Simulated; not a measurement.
Values are calculated unless marked as measured or tabulated.
U2+, 90 electrons, occupied as [Rn] 5f4. Level of theory: Dirac Kohn-Sham, PBE, spin-unpolarised, spherical densities, finite nucleus; open shells fill j = l - 1/2 first; Fermi nuclear charge, rms radius 5.8571 fm (a radial shooting solver on a logarithmic mesh with Libxc functionals).

Spin-orbit splittings of the eigenvalues, e(l+1/2) - e(l-1/2), with zeta = 2 splitting/(2l+1) and mean radii in bohr:

shell,occ.,splitting (eV),zeta (eV),<r> j=l-1/2,<r> j=l+1/2
2p,6,3827,2551,0.04577,0.05599
3p,6,881.6,587.8,0.1382,0.1566
3d,10,179.0,71.58,0.1351,0.1405
4p,6,229.8,153.2,0.3183,0.3548
4d,10,42.28,16.91,0.3516,0.3626
4f,14,11.01,3.146,0.3521,0.3575
5p,6,54.19,36.13,0.6955,0.7750
5d,10,7.997,3.199,0.8709,0.8996
5f,4,0.7627,0.2179,1.532,1.587
6p,6,8.491,5.661,1.672,1.911

Time and hardware: the run behind this took 0.2 s on one thread (processor not recorded).
